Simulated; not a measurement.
Someone proposes this structure and relaxes it. SiCH2, start arrangement: one intended bridge.

```xyz
4

Si    -0.1702     0.0000    -1.4015
C     -0.1702     0.0000     0.4685
H     -0.7052     0.0000     1.3994
H      1.0455     0.0000    -0.4665
```
Charge 0, spin multiplicity 1.

Method: frozen-core CCSD(T)/def2-TZVP, restricted as run.

After 11 energy evaluations the energy has fallen by 231.2 kJ/mol and the atoms rearrange to a network that is planar, 3 bonds (1 C with 3 neighbours, 1 Si with 1 neighbour), SMILES C=[Si]. Against the start: No longer counted as bonds: Si1–H4 (1.53 → 2.49 Å). Newly counted as bonds: C2–H4 (1.53 → 1.09 Å). The end point (C2v): minimum.

Final geometry:
Bonds (Å): Si1–C2 1.720, C2–H3 1.092, C2–H4 1.092; angles (°): Si1–C2–H3 123.4, Si1–C2–H4 123.2, H3–C2–H4 113.4.

The log notes that the restricted HF determinant, a minimum among restricted ones, is lowered by spin polarisation, as is common in HF with low-lying triplets, stretched bonds or diradicals. The multiplicity was held at 1; other spin states were not compared, and one may lie lower. Bonds are judged by distance (1.2 times the sum of covalent radii, 1.32 for bridging hydrogen, 1.5 where pieces are held stiffly; atoms across a flat four-ring of two O, N, S or halogen bridges, and doubly bridged s-block atoms, are not joined).
